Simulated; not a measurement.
Reaction (redistribution): `[GeH3][CH]1N[SiH2]1` + `C[O][Al]([CH3])[F]` → `[CH3][Al]([F])[O][GeH3]` + `CC1N[SiH2]1`

Isolated molecules relaxed with PBE0-D4/def2-TZVP; ΔE leaves out vibrations. CCSD(T)/CBS adds triple-zeta CCSD(T) − MP2 to the extrapolated MP2 energy (def2 sets, frozen cores). DFT in def2-TZVPP. For Ge outer-core shells are correlated without core-valence functions, which leaves a few kJ/mol of doubt a bond. Scalar relativity is left out up to krypton. One conformer a species, not always the lowest.

(1) Is it downhill or uphill in electronic energy at CCSD(T)/CBS, and by how much? (An estimate is asked.)

(2) What do these levels give: PBE-D4, ωB97M-V, B2PLYP, MP2/def2-TZVPP, CCSD/def2-TZVPP, CCSD(T)/def2-TZVPP? (Best estimate.)

Largest T1 diagnostic among the species: 0.012.

## Answers

(1) The program gave: Downhill: ΔE = -26.7 kcal/mol.

(2) Computed: PBE-D4 -24.7, ωB97M-V -26.6, B2PLYP -27.3, MP2/def2-TZVPP -28.0, CCSD/def2-TZVPP -27.3, CCSD(T)/def2-TZVPP -27.0 kcal/mol.

From PBE to PBE0 (25 % exact exchange), in def2-TZVPP and without D4, ΔE moves by −1.0 kcal/mol. In def2-TZVPP, CCSD(T) changes the Hartree–Fock value by +2.3 kcal/mol (the triples alone add +0.3 kcal/mol) and MP2 changes it by +1.4 kcal/mol.

Wall times of runs on species here (11 atoms): PBE-D4/def2-TZVPP single point (4 runs), 1.7 to 3.9 s each; B97M-V/def2-TZVPP single point (3 runs), 6.5 to 15 s each; PBE0-D4/def2-TZVP relaxation (4 runs), 27 s to 2.4 min each; CCSD(T)/def2-TZVPP single point (4 runs), 1.8 to 8 min each. They ran on 2 to 4 threads of Arm Neoverse V1 or Arm Neoverse V2. The hosts were shared, and the program was a development build.
